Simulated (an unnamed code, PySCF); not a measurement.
Energy difference R1 + 2 R2 → P1, each structure at its B3LYP-D3(BJ)/def2-SVP stationary point, reached from a drawn start (curvature not checked).
R1, H6O7Si2 (SMILES O[Si](O)(O)O[Si](O)(O)O) (charge 0, multiplicity 1):
```xyz
15

O      2.89017     0.48509     0.41617
Si     1.44622    -0.30798     0.50592
O      1.41386    -1.44494    -0.68693
O      1.27655    -0.88524     2.03860
O      0.15559     0.71564     0.28162
Si    -1.36621     0.52061    -0.29773
O     -1.79632     1.88310    -1.12101
O     -1.27984    -0.85518    -1.23755
O     -2.53805     0.21900     0.81478
H      3.29137     0.49447    -0.46069
H      0.52270    -1.57297    -1.05963
H      2.05692    -1.30697     2.41591
H     -1.06895     2.38946    -1.50131
H     -2.11375    -1.31198    -1.40191
H     -2.89016     0.97808     1.29368
```
P1, F2H8O7Si2 (SMILES F.F.O[Si](O)(O)O[Si](O)(O)O) (charge 0, multiplicity 1, Z-matrix in Å and degrees):
```
O
Si 1 1.6460
O 2 1.6289 1 110.16
H 3 0.9790 2 113.06 1 17.61
O 2 1.6547 3 117.43 4 -101.60
H 5 0.9650 2 118.87 3 -65.36
O 2 1.6790 3 107.37 4 139.60
H 7 0.9670 2 115.77 3 -26.80
Si 1 1.7065 2 133.78 3 -158.71
O 9 1.6277 1 108.38 2 -87.86
H 10 0.9756 9 114.49 1 56.77
O 9 1.6409 10 108.34 11 171.27
H 12 0.9640 9 115.46 10 136.65
O 9 1.6447 10 116.80 11 -63.00
H 14 0.9716 9 114.81 10 100.53
F 11 1.7854 10 159.56 9 -11.28
H 16 0.9564 11 112.06 10 -44.53
F 4 1.8246 3 146.52 2 -13.19
H 18 0.9499 4 90.71 3 -2.13
```
R2: HF (SMILES F), charge 0, multiplicity 1.

P less R. No zero-point or thermal terms. One arrangement of each flexible species, with no search for the lowest. No counterpoise correction.

Correlated levels freeze the cores.

Codes used: the unnamed code with Gaussian orbitals; PySCF for the D3/D4 terms. Each number belongs to the level named beside it.

### Question
One of these levels gives -1.262 eV for the reaction energy. Which?
(A) HF/cc-pV(D+d)Z
(B) HF/cc-pV(Q+d)Z
(C) MP2/cc-pV(D+d)Z
(D) PBE-D3(BJ)/def2-TZVPP

### Answer
C, MP2/cc-pV(D+d)Z. The others give -0.781 (HF/cc-pV(D+d)Z), -0.339 (HF/cc-pV(Q+d)Z), -1.046 (PBE-D3(BJ)/def2-TZVPP)
